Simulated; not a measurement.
The gradient vanishes at this geometry of [BH3]+ (point group C2v).

```xyz
4

B      0.2685     0.0214     0.0632
H     -1.1043    -0.0882    -0.2597
H      0.2567    -0.6813     1.0285
H      0.5792     0.7482    -0.8320
```
Charge +1, spin multiplicity 2.

### Question
Is this stationary point a minimum or a saddle point for PBE0-D3(BJ)/def2-TZVP, unrestricted? Give the evidence from the Hessian.

### Answer
First-order saddle, 570i cm⁻¹. Harmonic wavenumbers (cm⁻¹): 570i, 887, 931, 1274, 2536, 2747. The lowest imaginary mode moves mainly H2, H4, H3. Stepping along it and relaxing lowers the energy by 0.161 eV: the long B1–H2 bond shortens (that point against this one: B–H 1.17/1.28 against 1.19/1.41 Å; sorted bond angles differing by up to 48°; both are Jahn–Teller distortions of the trigonal planar cation), and the point group is then C2v (minimum). The finite-difference Hessian keeps the D3 coordination weights fixed. At the final point <S²> = 0.75.
